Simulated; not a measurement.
Results of a calculation; reference values are marked as such.
Species: the nitrogen ion N3+. Configuration: [He] 2s1 3s1 (not the ground configuration). Code: a radial shooting solver on a logarithmic mesh with Libxc functionals. Model: non-relativistic Kohn-Sham, PBEsol, spin-polarised, spherical densities, point nucleus; open shells are filled with parallel spins first.

X-ray form factor f0, the Fourier transform of the density (f0(0) = 4):

sin(theta)/lambda (1/angstrom)  f0 (electrons)
0.05                                     3.832
0.1                                      3.428
0.15                                     2.991
0.2                                      2.660
0.25                                     2.451
0.3                                      2.315
0.4                                      2.093
0.5                                      1.875
0.6                                      1.695
0.8                                      1.453
1                                        1.270
1.25                                     1.050
1.5                                      0.845
2                                        0.525

The calculation behind this took 0.06 s of wall time on one thread (processor not recorded).
